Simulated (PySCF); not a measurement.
Mayer bond orders and bond lengths

Compound: C9H21O4V (singlet state).
Atom-mapped SMILES: `[CH3:1][CH:2]([CH3:3])[O:4][V:5](=[O:6])([O:7][CH:8]([CH3:9])[CH3:10])[O:11][CH:12]([CH3:13])[CH3:14]` (hydrogens: H15, H16, H17 on C1; H18 on C2; H19, H20, H21 on C3; H22 on C8; H23, H24, H25 on C9; H26, H27, H28 on C10; H29 on C12; H30, H31, H32 on C13; H33, H34, H35 on C14)

Geometry (PBE0-D3(BJ)/def2-SVP, Å), atoms numbered from 1 in this order:
```
atom  x, y, z in Å
C1    -3.2137   -1.3314    0.1624
C2    -2.0409   -2.1501   -0.3483
C3    -1.3691   -2.9632    0.7454
O4    -1.0947   -1.3171   -0.9860
V5    -0.0891    0.0220   -0.4957
O6    -0.4820    0.4644    0.9464
O7    -0.3124    1.3751   -1.5767
C8    -0.6027    2.7466   -1.3980
C9    -1.9814    2.9217   -0.7846
C10    0.4942    3.4126   -0.5836
O11    1.5876   -0.4611   -0.4712
C12    2.6392   -0.4480    0.4712
C13    3.8983   -0.9177   -0.2336
C14    2.2829   -1.2984    1.6778
H15   -2.8781   -0.6327    0.9442
H16   -3.9882   -1.9863    0.5893
H17   -3.6629   -0.7496   -0.6559
H18   -2.4002   -2.8397   -1.1346
H19   -2.0728   -3.6888    1.1806
H20   -1.0146   -2.2998    1.5499
H21   -0.5067   -3.5133    0.3413
H22   -0.6054    3.1803   -2.4151
H23   -2.7409    2.4122   -1.3957
H24   -2.0034    2.4939    0.2295
H25   -2.2454    3.9880   -0.7194
H26    1.4764    3.2396   -1.0477
H27    0.3277    4.4983   -0.5163
H28    0.5105    3.0010    0.4380
H29    2.7855    0.5977    0.8051
H30    4.1087   -0.2837   -1.1067
H31    3.7718   -1.9539   -0.5829
H32    4.7631   -0.8791    0.4458
H33    2.1214   -2.3442    1.3724
H34    1.3645   -0.9241    2.1528
H35    3.0926   -1.2740    2.4226
```

Bond orders from the PBE0/pcSseg-1 density (PySCF). Isolated species at its PBE0-D3(BJ)/def2-SVP geometry, gas phase.

Task: How far do the computed orders between heavy atoms stray from the drawn ones?

Result: The largest departure is 0.161, at O11–C12 (drawn single, 0.839). Drawn single, order below 0.88: C2–O4 (0.851), O7–C8 (0.852), V5–O11 (0.873) and O11–C12 (0.839).

Task: Give the Mayer order of every bond between heavy atoms, beside its length.

Result: 
| bond | drawn as | length (Å) | Mayer order |
| --- | --- | --- | --- |
| C1–C2 | single | 1.519 | 1.039 |
| C2–C3 | single | 1.519 | 1.038 |
| C2–O4 | single | 1.413 | 0.851 |
| O4–V5 | single | 1.745 | 0.881 |
| V5–O6 | double | 1.559 | 2.023 |
| V5–O7 | single | 1.746 | 0.884 |
| O7–C8 | single | 1.413 | 0.852 |
| C8–C9 | single | 1.519 | 1.038 |
| C8–C10 | single | 1.520 | 1.037 |
| V5–O11 | single | 1.745 | 0.873 |
| O11–C12 | single | 1.412 | 0.839 |
| C12–C13 | single | 1.518 | 1.044 |
| C12–C14 | single | 1.519 | 1.044 |

By pair of heavy elements: C–C: all 6 within 0.02 of one another (1.037 to 1.044). C–O: all 3 within 0.02 of one another (0.839 to 0.852). O–V: lowest V5–O11 (0.873, 1.745 Å), highest V5–O6 (2.023, 1.559 Å).

Task: And the bonds to hydrogen?

Result: C–H: 0.93 to 0.96 (21 bonds).

Task: Sum the orders of all bonds at each heavy atom with more than one neighbour and set the sums beside the valence in the SMILES.

Result: C1 3.905 (drawn 4), C2 3.870 (drawn 4), C3 3.905 (drawn 4), O4 1.732 (drawn 2), V5 4.661 (drawn 5), O7 1.736 (drawn 2), C8 3.870 (drawn 4), C9 3.905 (drawn 4), C10 3.906 (drawn 4), O11 1.712 (drawn 2), C12 3.861 (drawn 4), C13 3.922 (drawn 4), C14 3.905 (drawn 4). Orders between atoms that aren't bonded are not in these sums.

Mayer orders depend on the basis set.

The run behind these numbers computed NMR shieldings as well. Time: 1.7 min wall, 3.9 min CPU; peak memory 3.4 GiB. Hardware: AMD EPYC 9R14, 2 threads, no GPU, on a shared host.
